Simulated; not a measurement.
The geometry has C4v symmetry (within 0.05 Å) and had no frequency check at the DFT level, so a distortion to lower symmetry isn't ruled out.

## chloroaluminium phthalocyanine (charge 0, multiplicity 1)

Calculation: PBE0-D3(BJ)/def2-SVP // PBE-D3(BJ)/def2-SVP.

```yaml
HOMO: -5.51 eV
dipole_moment: 3.17 D
LUMO: -3.22 eV
HOMO–LUMO gap: 2.29 eV
charge on the central atom (Mulliken): 1.01 e
total_energy: -2366.5428 Ha
cost: very roughly 9 core-minutes
```

```xyz
58

Al    -0.0001     0.0000     0.5009
N      1.9464    -0.0004     0.0491
N      2.3927     2.3917     0.0073
C      2.7660     1.1196     0.0126
C      2.7656    -1.1208     0.0123
C      4.1645     0.7063    -0.0342
C      4.1642    -0.7081    -0.0344
C      5.3629     1.4345    -0.0747
C      5.3623    -1.4367    -0.0751
C      6.5612     0.7067    -0.1085
C      6.5609    -0.7094    -0.1088
H      5.3478     2.5340    -0.0726
H      5.3468    -2.5362    -0.0734
H      7.5222     1.2427    -0.1349
H      7.5217    -1.2458    -0.1353
N      0.0004     1.9464     0.0485
N     -2.3917     2.3927     0.0054
C     -1.1196     2.7660     0.0111
C      1.1208     2.7656     0.0120
C     -0.7063     4.1645    -0.0360
C      0.7081     4.1642    -0.0354
C     -1.4344     5.3629    -0.0774
C      1.4367     5.3623    -0.0761
C     -0.7066     6.5611    -0.1112
C      0.7095     6.5609    -0.1106
H     -2.5340     5.3478    -0.0760
H      2.5363     5.3467    -0.0737
H     -1.2426     7.5221    -0.1383
H      1.2459     7.5216    -0.1372
N     -1.9464     0.0004     0.0481
N     -2.3927    -2.3917     0.0061
C     -2.7660    -1.1196     0.0111
C     -2.7656     1.1208     0.0108
C     -4.1645    -0.7064    -0.0364
C     -4.1642     0.7081    -0.0367
C     -5.3629    -1.4345    -0.0775
C     -5.3622     1.4367    -0.0781
C     -6.5611    -0.7067    -0.1121
C     -6.5608     0.7094    -0.1123
H     -5.3478    -2.5340    -0.0754
H     -5.3467     2.5362    -0.0764
H     -7.5221    -1.2426    -0.1389
H     -7.5216     1.2458    -0.1395
N     -0.0004    -1.9464     0.0486
N      2.3917    -2.3927     0.0068
C      1.1196    -2.7660     0.0118
C     -1.1208    -2.7656     0.0115
C      0.7063    -4.1645    -0.0355
C     -0.7081    -4.1642    -0.0356
C      1.4345    -5.3629    -0.0765
C     -1.4367    -5.3623    -0.0768
C      0.7067    -6.5612    -0.1108
C     -0.7094    -6.5609    -0.1109
H      2.5340    -5.3478    -0.0746
H     -2.5362    -5.3467    -0.0749
H      1.2427    -7.5221    -0.1376
H     -1.2458    -7.5216    -0.1377
Cl    -0.0007     0.0001     2.6638
```
Charge 0, spin multiplicity 1.
